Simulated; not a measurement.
`N=C(N)[SiH2]N` and `C[SiH2]C(=N)N` differ in one atom or group.

PBE0-D4/def2-TZVP geometries, multiplicity 1. Each molecule was computed in one conformer, which needn't be the lowest.

```csv
property,`N=C(N)[SiH2]N`
HOMO–LUMO gap (PBE0/def2-TZVPP) / eV,6.70
HOMO–LUMO gap (PBE/def2-TZVPP) / eV,4.51
HOMO energy (B3LYP/def2-TZVPP) / eV,-6.54
LUMO energy (B3LYP/def2-TZVPP) / eV,-0.30
HOMO energy (PBE/def2-TZVPP) / eV,-5.46
size of the dipole moment (PBE/def2-TZVPP) / D,2.39
```

**Question.** Give the same properties after the change, and the shifts. (Best estimate.)

**Answer.** Computed: 
| property | `C[SiH2]C(=N)N` | shift |
| --- | --- | --- |
| HOMO–LUMO gap (PBE0/def2-TZVPP) / eV | 7.23 | 0.53 |
| HOMO–LUMO gap (PBE/def2-TZVPP) / eV | 4.96 | 0.45 |
| HOMO energy (B3LYP/def2-TZVPP) / eV | -6.84 | -0.30 |
| LUMO energy (B3LYP/def2-TZVPP) / eV | -0.07 | 0.23 |
| HOMO energy (PBE/def2-TZVPP) / eV | -5.77 | -0.31 |
| size of the dipole moment (PBE/def2-TZVPP) / D | 2.57 | 0.18 |

With PBE0 the HOMO falls by 0.29 eV and the LUMO rises by 0.23 eV, so the gap widens by about 0.52 eV. PBE moves the HOMO by -0.31 eV and ωB97M-V by -0.31 eV. Dipoles are sizes alone; their direction can turn.

B3LYP here is the variant with VWN-RPA as its local correlation; programs differ in this.

Positive LUMOs are unbound, so they and the gaps depend on the basis.

Wall-clock times of runs on species here (12 to 13 atoms): PBE0-D4/def2-TZVPP single point (2 runs), 3 to 3.1 s each; wB97M-V/def2-TZVPP single point (2 runs), 11 to 13 s each; PBE0-D4/def2-TZVP relaxation (2 runs), 44 to 46 s each. They ran on 4 threads of Arm Neoverse V1. The hosts were shared, and the program was a development build.
